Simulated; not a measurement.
All-electron atom: Cf LXXIX in [Ar] 3d2.

All-electron calculation, Dirac Kohn-Sham, LB94 model potential, spin-unpolarised, spherical densities, finite nucleus; open shells fill j = l - 1/2 first; Fermi nuclear charge, rms radius 5.84 fm (estimated from 0.836 A^(1/3) + 0.57 fm). Program: a radial shooting solver on a logarithmic mesh with Libxc functionals.

Energy parts (eV):
kinetic: 932678.78
electron-nucleus: -1691125.79
Hartree: 68365.90
(The LB94 potential has no energy functional, so no total or exchange-correlation energy is given.)

Orbitals (lengths in bohr, moments of r in powers of bohr; r(90%) holds 90 % of the orbital's charge):
orbital  occ.  eigenvalue (eV)      <r>  r(90%)  <1/r>  small-component weight
1s1/2       2        -142345.5  0.01238  0.0231  137.9                1.48e-01
2s1/2       2        -32636.63  0.05078  0.0807  35.64                3.57e-02
2p1/2       2        -31873.98  0.04066  0.0694  35.68                3.59e-02
2p3/2       4        -26508.61  0.05152  0.0836  24.74                2.97e-02
3s1/2       2        -12643.44   0.1275   0.188  13.55                1.35e-02
3p1/2       2        -12339.51   0.1185   0.179  13.51                1.35e-02
3p3/2       4        -10931.86   0.1356   0.202  10.51                1.18e-02
3d3/2       2        -10522.09   0.1151   0.177  10.39                1.16e-02
3d5/2       0        -10230.21   0.1201   0.183  9.829                1.12e-02

The highest occupied level is 3d3/2 at -10522.1 eV. For comparison, the ionisation energy in NIST's Atomic Spectra Database is 10550 eV (theoretical). In exact Kohn-Sham theory the highest level is minus the ionisation energy, but local and semilocal functionals leave it too shallow, through self-interaction and a potential that decays too fast; potentials with the right tail come closer. The electron density at the nucleus is 1.021e+07 e/bohr^3.

Beside tabulated values, note that spin-unpolarised runs miss the spin-polarisation part of the exchange energy of open shells.

Timing: the run behind this took 0.09 s of wall time on one thread (processor not recorded).
